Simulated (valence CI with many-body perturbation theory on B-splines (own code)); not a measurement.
**Bh75+: fill in the table**

Method: configuration interaction combined with many-body perturbation theory (CI+MBPT): four valence electrons over a frozen Dirac-Fock core [Ar] 3d10, radial functions for each j: 11 s, 11 p, 9 d, 7 f, 5 g, 2 h, 1 i, with the one-electron correlation potential Σ1, the two-electron term Σ2, the three-electron term Σ3, Breit, model QED; selected CI, second order for the rest (own B-spline code, finite nucleus).

The last digits are not significant, and no measured levels were compared; by estimate large intervals hold to a few tenths of a per cent, small ones and those within an open d or f shell to about a per cent.

| Level | E (eV) |
| --- | --- |
| (4s^2 4p1/2^2) J=0 | 0.0 |
| (4s^2 4p1/2 4p3/2) J=1 | ? |
| (4s^2 4p1/2 4p3/2) J=2 | 728.1 |
| (4s 4p1/2^2 4p3/2) J=2 | ? |
| (4s 4p1/2^2 4p3/2) J=1 | ? |
| (4s^2 4p1/2 4d3/2) J=2 | ? |
| (4s^2 4p1/2 4d3/2) J=1 | 1029.7 |
| (4s^2 4p1/2 4d5/2) J=2 | 1149.5 |
| (4s^2 4p1/2 4d5/2) J=3 | 1151.8 |
| (4s 4p1/2^2 4d3/2) J=1 | 1194.1 |
| (4s 4p1/2^2 4d3/2) J=2 | 1201.2 |
| (4s 4p1/2^2 4d5/2) J=3 | 1342.7 |
| (4s 4p1/2^2 4d5/2) J=2 | 1356.4 |
| (4s^2 4p1/2 4f5/2) J=3 | 1439.6 |
| (4s^2 4p1/2 4f5/2) J=2 | ? |
| (4s^2 4p3/2^2) J=2 | ? |
| (4s^2 4p3/2^2) J=0 | 1470.6 |
| (4s^2 4p1/2 4f7/2) J=3 | 1490.0 |
| (4s^2 4p1/2 4f7/2) J=4 | 1490.7 |
| (4s 4p1/2 4p3/2^2) J=2 [a] | 1628.7 |

Levels are named by their leading jj configuration (3d3/2^4 stands for four electrons in 3d with j = 3/2), which in mixed levels can hold well under half, so a name can repeat and another be missing. Letters in brackets count levels of one name in rising energy.

(1) The levels stand in rising order. What does the calculation give for the missing energies?

Results:

(1) (4s^2 4p1/2 4p3/2) J=1 721.4; (4s 4p1/2^2 4p3/2) J=2 916.9; (4s 4p1/2^2 4p3/2) J=1 940.1; (4s^2 4p1/2 4d3/2) J=2 996.4; (4s^2 4p1/2 4f5/2) J=2 1447.4; (4s^2 4p3/2^2) J=2 1459.0.

Run time: the run behind this needed 5.2 min of wall time on one thread of Intel Xeon Platinum 8488C (Sapphire Rapids). The host was shared with other jobs.
